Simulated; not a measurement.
A set of 12 reactions (bond dissociation), with CCSD(T)/CBS values in kJ/mol:

```tsv
reaction	ΔE
`O[Si](O)(Cl)Cl` → H• + `[O][Si](O)(Cl)Cl`•	547.7
`[CH3][Ga]([SH])[CH2]F` → `[CH2]F`• + `[CH3][Ga][SH]`•	317.5
`FC(F)(F)[SiH3]` → `F[C](F)F`• + `[SiH3]`•	371.4
`[OH][SnH2][F]` → H• + `[OH][SnH][F]`•	330.7
`C[SiH2][SiH](F)F` → `F[SiH]F`• + `C[SiH2]`•	347.2
`O[SiH2][SiH](O)Cl` → H• + `O[SiH][SiH](O)Cl`•	394.1
`F[Si](F)(Cl)Cl` → Cl• + `F[Si](F)Cl`•	494.6
`FC(F)(Cl)C(F)(F)Cl` → 2 `F[C](F)Cl`•	388.2
`N[Si](F)(F)Cl` → H• + `[NH][Si](F)(F)Cl`•	514.8
`BrCBr` → Br• + `[CH2]Br`•	306.2
`[CH3][InH2]` → `[CH3]`• + `[InH2]`•	292.9
`C[O][AlH][F]` → `[CH3]`• + `[O][AlH][F]`•	430.6
```

Calculated with an electronic-structure code (gas phase, PBE0-D4/def2-TZVP geometries, no zero-point term in ΔE). CCSD(T)/CBS is the MP2 limit (def2-TZVPP, def2-QZVPP) plus CCSD(T) − MP2 in def2-TZVPP, frozen cores. This one scheme is used for every species, atoms too. DFT in def2-TZVPP. B3LYP here is the variant with VWN-RPA as its local correlation; programs differ in this. Open shells (•) are unrestricted, without spin–orbit coupling. Spin–orbit coupling would lower the free atoms: a little for Cl; clearly for Br. def2 core potentials past Kr. Bonds to Br, Ga, In, Sn are less sure, by a few kJ/mol each and by 10 to 20 or more in all where they break to atoms, as the def2 sets lack core-valence functions. Scalar relativity is left out up to krypton. Each species was taken in one conformer, which may not be the lowest.

**Question.** Give the mean, mean absolute and largest difference (level minus CCSD(T)/CBS, kJ/mol) for: PBE-D4, r2SCAN-D4, PBE0-D4, ωB97M-V, PBE, B3LYP, MP2/def2-TZVPP, SCS-MP2/def2-TZVPP, CCSD(T)/def2-TZVPP, HF/def2-QZVPP, MP2/def2-QZVPP, SCS-MP2/def2-QZVPP, HF/CBS(def2), MP2/CBS(def2). (Estimate.)

**Answer.** Computed: 
| level | mean | mean absolute | largest |
| --- | --- | --- | --- |
| PBE-D4 | -22.6 | 22.8 | -38.4 |
| r2SCAN-D4 | -30.4 | 30.4 | -44.0 |
| PBE0-D4 | -21.5 | 21.5 | -31.8 |
| ωB97M-V | -5.4 | 6.6 | -14.1 |
| PBE | -27.8 | 27.8 | -50.2 |
| B3LYP | -33.2 | 33.2 | -60.8 |
| MP2/def2-TZVPP | -0.2 | 9.0 | 20.7 |
| SCS-MP2/def2-TZVPP | -2.5 | 4.3 | -10.2 |
| CCSD(T)/def2-TZVPP | -12.0 | 12.0 | -16.9 |
| HF/def2-QZVPP | -123.9 | 123.9 | -167.7 |
| MP2/def2-QZVPP | 6.6 | 12.0 | 28.0 |
| SCS-MP2/def2-QZVPP | 4.9 | 5.4 | 14.2 |
| HF/CBS(def2) | -123.9 | 123.9 | -167.7 |
| MP2/CBS(def2) | 11.8 | 15.4 | 33.4 |

The largest T1 diagnostic in the set is 0.018, for `[InH2]`• (customary mark 0.045).

CCSD(T)/CBS is a level of theory with its own doubt, and the functionals carry their triple-zeta basis error, so these figures describe this set and don't rank the functionals.

Wall-clock times of runs on species here (3 to 11 atoms): PBE-D4/def2-TZVPP single point (28 runs), 0.45 to 18 s each on 2 to 4 threads; r2SCAN-D4/def2-TZVPP single point (28 runs), 0.9 to 27 s each on 2 to 4 threads; wB97M-V/def2-TZVPP single point (28 runs), 1.4 to 74 s each on 2 to 4 threads; MP2/def2-QZVPP single point (20 runs), 5.5 s to 3.5 min each on 2 to 4 threads, plus one NVIDIA H100 GPU for 2 of the runs; PBE0-D4/def2-TZVP relaxation (28 runs), 1.4 s to 1.8 min each on 2 to 4 threads, plus one NVIDIA H100 GPU for 3 of the runs; PBE0-D4/def2-TZVP vibrational analysis (24 runs), 3.1 s to 2.5 min each on 2 to 4 threads, plus one NVIDIA H100 GPU for 2 of the runs. They ran on various AMD EPYC and Arm Neoverse processors (where recorded). Some hosts and some GPUs were shared with other jobs. The program was a development build.
